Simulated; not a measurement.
Reactions of `C#CO[SiH2]F`.

Calculated with an electronic-structure code (gas phase, PBE0-D4/def2-TZVP geometries, no zero-point term in ΔE). CBS: MP2 limit from def2 TZ/QZ plus the TZ coupled-cluster correction, frozen cores. This one scheme is used for every species. Functionals use def2-TZVPP. Each species was taken in one conformer, which may not be the lowest.

```
                                                          reaction  MP2/CBS(def2) (eV)  PBE-D4 (eV)  CCSD/CBS(def2) (eV)
             `C#CO[SiH2]F` + `N=C(N)S` → `N=C(S)N[SiH2]F` + `C#CO`                0.37         0.31                 0.38
`C#CO[SiH2]F` + `[CH3][AlH][OH]` → `C#C[O][AlH][CH3]` + `O[SiH2]F`               -0.27        -0.30                -0.27
        `C#CO[SiH2]F` + `[AlH2][SH]` → `F[SiH2][S][AlH2]` + `C#CO`                0.33         0.21                 0.39
                     `C#CO[SiH2]F` + `BCS` → `BCS[SiH2]F` + `C#CO`                0.37         0.21                 0.42
                     `C#CO[SiH2]F` + CH₃NH₂ → `C#CNC` + `O[SiH2]F`               -0.67        -0.63                -0.62
          `C#CO[SiH2]F` + `N[SiH2]F` → `N[SiH](F)[SiH2]F` + `C#CO`                1.42         1.01                 1.35
       `C#CO[SiH2]F` + `N[SiH](O)F` → `O[SiH](F)N[SiH2]F` + `C#CO`                0.34         0.25                 0.33
```

Question: Give the CCSD(T)/CBS values in the same order. (Best estimate.)

Answer: The calculation gave: 0.36, -0.26, 0.36, 0.38, -0.62, 1.32, 0.31 eV.

Largest T1 diagnostic: 0.014, for `N=C(N)S`.

Wall-clock times of runs on species here (5 to 11 atoms): PBE-D4/def2-TZVPP single point (17 runs), 0.5 to 14 s each on 2 to 4 threads, plus one NVIDIA H100 GPU for one of the runs; PBE0-D4/def2-TZVP vibrational analysis (14 runs), 10 s to 4.3 min each on 2 to 4 threads. They ran on various AMD EPYC, Arm Neoverse and Intel Xeon processors (where recorded). Some hosts and some GPUs were shared, so the times are rough. The program was a development build.
